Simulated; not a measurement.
The uranium ion U49+, 43 electrons, occupied as [Kr] 4d7.

Method: scalar-relativistic Kohn-Sham, LDA (Slater exchange, VWN5 correlation), spin-polarised, spherical densities, finite nucleus; open shells are filled with parallel spins first (spin-orbit coupling, left out, can overturn this in heavy ions); Fermi nuclear charge, rms radius 5.8571 fm; computed with a radial shooting solver on a logarithmic mesh with Libxc functionals.

Energy parts (hartree):
part                       energy
total                 -26279.5968
kinetic                31133.2828
electron-nucleus      -62566.3362
Hartree                 5511.4541
exchange-correlation    -357.9976

Orbitals (lengths in bohr, moments of r in powers of bohr; <r^-3> diverges for s and p1/2):
1s up: occ. 1; eigenvalue (hartree) -4345.335; <r> 0.01367; <r^4> 1.965e-07; <r^2> 0.0002623
1s down: occ. 1; eigenvalue (hartree) -4345.327; <r> 0.01367; <r^4> 1.965e-07; <r^2> 0.0002623
2s up: occ. 1; eigenvalue (hartree) -884.6394; <r> 0.05735; <r^4> 0.00002687; <r^2> 0.003916
2s down: occ. 1; eigenvalue (hartree) -884.4833; <r> 0.05735; <r^4> 0.00002686; <r^2> 0.003915
2p up: occ. 3; eigenvalue (hartree) -750.7582; <r^-3> 47470; <r> 0.05340; <r^4> 0.00002438; <r^2> 0.003496
2p down: occ. 3; eigenvalue (hartree) -750.6206; <r^-3> 47480; <r> 0.05339; <r^4> 0.00002437; <r^2> 0.003495
3s up: occ. 1; eigenvalue (hartree) -287.6019; <r> 0.1468; <r^4> 0.0009122; <r^2> 0.02467
3s down: occ. 1; eigenvalue (hartree) -287.4964; <r> 0.1468; <r^4> 0.0009111; <r^2> 0.02466
3p up: occ. 3; eigenvalue (hartree) -250.2065; <r^-3> 11770; <r> 0.1505; <r^4> 0.001068; <r^2> 0.02625
3p down: occ. 3; eigenvalue (hartree) -250.0935; <r^-3> 11780; <r> 0.1504; <r^4> 0.001066; <r^2> 0.02623
3d up: occ. 5; eigenvalue (hartree) -218.2771; <r^-3> 1311; <r> 0.1365; <r^4> 0.0008063; <r^2> 0.02169
3d down: occ. 5; eigenvalue (hartree) -218.1332; <r^-3> 1311; <r> 0.1365; <r^4> 0.0008051; <r^2> 0.02168
4s up: occ. 1; eigenvalue (hartree) -128.6435; <r> 0.2986; <r^4> 0.01403; <r^2> 0.1004
4s down: occ. 1; eigenvalue (hartree) -128.3076; <r> 0.2987; <r^4> 0.01405; <r^2> 0.1004
4p up: occ. 3; eigenvalue (hartree) -115.1510; <r^-3> 3828; <r> 0.3138; <r^4> 0.01753; <r^2> 0.1115
4p down: occ. 3; eigenvalue (hartree) -114.8223; <r^-3> 3822; <r> 0.3139; <r^4> 0.01757; <r^2> 0.1116
4d up: occ. 5; eigenvalue (hartree) -102.5531; <r^-3> 417.3; <r> 0.3128; <r^4> 0.01831; <r^2> 0.1120
4d down: occ. 2; eigenvalue (hartree) -102.2219; <r^-3> 417.0; <r> 0.3130; <r^4> 0.01837; <r^2> 0.1121

The highest occupied level is 4d down at -2781.6 eV. For comparison, the ionisation energy in NIST's Atomic Spectra Database is 2794 eV (theoretical). In exact Kohn-Sham theory the highest level is minus the ionisation energy; the functional's error, spin-orbit coupling or QED terms that a run lacks, the filling of open shells and the uncertainty of a tabulated value can all part the two. The density falls to 0.001 e/bohr^3 at r = 0.88 bohr. The spin density at the nucleus is -89.30 e/bohr^3 (1s -16.36, 2s -70.70, 3s -17.41, 4s 15.17). Spin moment in Bohr magnetons: 3. Summed over all electrons, <r^2> = 2.107 bohr^2, which gives a Langevin (diamagnetic) susceptibility term of -1.67 x 10^-6 cm^3/mol.

Time and hardware: the run behind this took 0.18 s of wall time on one thread (processor not recorded).
